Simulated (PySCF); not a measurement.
**[C5H6F2OS]+: g tensor and hyperfine couplings**

C5H6F2OS (charge +1 and doublet state).
Z-matrix (Å and degrees, GFN2-xTB geometry), rows numbered from 1:
```
O 
S   1  1.4243
C   2  1.8232  1  111.28
C   3  1.4852  2  111.79  1    63.28
F   4  1.3713  3  105.98  2    17.87
C   3  1.3230  2  111.43  1  -122.55
C   6  1.5039  3  118.40  2    -0.13
C   7  1.5100  6  110.86  3    15.06
F   8  1.3391  2  103.45  1    13.00
H   4  1.0992  3  111.75  2   -98.69
H   4  1.0955  3  113.38  2   136.11
H   6  1.0813  3  123.89  2   178.01
H   7  1.0974  6  108.81  3   134.51
H   7  1.0933  6  109.51  3  -108.60
H   8  1.0915  2  109.39  1  -103.38
```

The hyperfine couplings belong to this conformer and change with its torsions.

The species is `O=[S@@]1[C+](CF)[CH]C[C@@H]1F` [radical] (charge +1).

Computed, not measured: UKS B3LYP, pcH-1 on C F H O S, non-relativistic, mean-field spin-orbit, GIAO in PySCF 2.14.0. One conformer (not necessarily the lowest) at the GFN2-xTB geometry, without solvent, vibrations or thermal averaging. Couplings are sensitive to structure, and on GFN2-xTB geometries they can be far from those on DFT ones, by a factor of two or more for some ions and for spin on atoms past the first row. The SCF solution wasn't tested for stability.

```
g1, g2, g3                      : 2.00220, 2.01123, 2.01506
g_iso                           : 2.00950
Form of g                       : rhombic: the two nearest values differ by 30 % of g3 − g1
⟨S²⟩                            : 0.7552 (exact 0.7500)
α and β electrons               : 39, 38
HOMO–LUMO gap, α and β orbitals : 6.43, 2.55 eV
```

Hyperfine couplings atom by atom, in MHz; T1 to T3 are the principal values of the dipolar part:

```json
{"atom": "O1", "isotope": "17O", "a_iso": "-26.6", "of which spin–orbit": "-1.5", "T1": "-156.7", "T2": "77.4", "T3": "79.3", "Mulliken spin population": "0.48"}
{"atom": "S2", "isotope": "33S", "a_iso": "98.6", "of which spin–orbit": "-0.2", "T1": "-33.5", "T2": "-29.8", "T3": "63.3", "Mulliken spin population": "0.28"}
{"atom": "C3", "isotope": "13C", "a_iso": "5.1", "of which spin–orbit": "0.2", "T1": "-10.6", "T2": "-5.8", "T3": "16.4", "Mulliken spin population": "0.04"}
{"atom": "C4", "isotope": "13C", "a_iso": "-2.2", "of which spin–orbit": "0.0", "T1": "-0.9", "T2": "-0.2", "T3": "1.1", "Mulliken spin population": "0.00"}
{"atom": "F5", "isotope": "19F", "a_iso": "1.8", "of which spin–orbit": "0.3", "T1": "-18.7", "T2": "-16.7", "T3": "35.4", "Mulliken spin population": "0.01"}
{"atom": "C6", "isotope": "13C", "a_iso": "17.7", "of which spin–orbit": "0.0", "T1": "-6.5", "T2": "-5.8", "T3": "12.2", "Mulliken spin population": "0.06"}
{"atom": "C7", "isotope": "13C", "a_iso": "13.5", "of which spin–orbit": "0.0", "T1": "-3.0", "T2": "-2.6", "T3": "5.6", "Mulliken spin population": "0.01"}
{"atom": "C8", "isotope": "13C", "a_iso": "36.5", "of which spin–orbit": "0.1", "T1": "-10.5", "T2": "-9.9", "T3": "20.4", "Mulliken spin population": "0.08"}
{"atom": "F9", "isotope": "19F", "a_iso": "10.2", "of which spin–orbit": "1.0", "T1": "-49.1", "T2": "-44.2", "T3": "93.2", "Mulliken spin population": "0.02"}
{"atom": "H10", "isotope": "1H", "a_iso": "10.7", "of which spin–orbit": "0.0", "T1": "-1.5", "T2": "-1.0", "T3": "2.5", "Mulliken spin population": "0.00"}
{"atom": "H11", "isotope": "1H", "a_iso": "-2.8", "of which spin–orbit": "0.0", "T1": "-1.2", "T2": "-1.1", "T3": "2.3", "Mulliken spin population": "0.00"}
{"atom": "H12", "isotope": "1H", "a_iso": "15.0", "of which spin–orbit": "0.0", "T1": "-3.4", "T2": "-2.0", "T3": "5.3", "Mulliken spin population": "0.01"}
{"atom": "H13", "isotope": "1H", "a_iso": "41.3", "of which spin–orbit": "0.0", "T1": "-2.1", "T2": "-0.8", "T3": "3.0", "Mulliken spin population": "0.02"}
{"atom": "H14", "isotope": "1H", "a_iso": "-1.6", "of which spin–orbit": "0.0", "T1": "-2.2", "T2": "-1.3", "T3": "3.5", "Mulliken spin population": "0.00"}
{"atom": "H15", "isotope": "1H", "a_iso": "-5.5", "of which spin–orbit": "0.0", "T1": "-5.2", "T2": "-2.0", "T3": "7.3", "Mulliken spin population": "0.00"}
```

Largest spin populations (Mulliken): O1 (+0.48), S2 (+0.28), C8 (+0.08) and C6 (+0.06).

C6, the radical centre as drawn in `O=[S@@]1[C+](CF)[CH]C[C@@H]1F`, holds a spin population of +0.06 out of 1.

Under fast tumbling the dipolar parts average out, and these isotropic splittings remain (the largest six): 1 × 1H (H13, I = 1/2, 2 lines) with 1.47 mT, 1 × 1H (H12, I = 1/2, 2 lines) with 0.53 mT, 1 × 1H (H10, I = 1/2, 2 lines) with 0.38 mT, 1 × 19F (F9, I = 1/2, 2 lines) with 0.36 mT, 1 × 1H (H15, I = 1/2, 2 lines) with 0.19 mT and 1 × 1H (H11, I = 1/2, 2 lines) with 0.10 mT.

The 17O coupling of O1 (-26.6 MHz) shows only in satellite lines or after enrichment, since that isotope makes up about 0.038 % of natural oxygen.

The 33S coupling of S2 (98.6 MHz) shows only in satellite lines or after enrichment, since that isotope makes up about 0.76 % of natural sulfur.

The spin density at the nucleus, in bohr⁻³, is negative for C4 (-0.0020) and H15 (-0.0012), for instance. A restricted open-shell determinant has no negative spin density anywhere; here it arises because α and β orbitals differ (spin polarisation).

Timing: the PySCF run behind this (15 atoms in its input) took 3.2 min of wall time on one thread of Arm Neoverse N1, with a peak memory of 0.98 GiB. The host was shared with other jobs, which can slow a run.
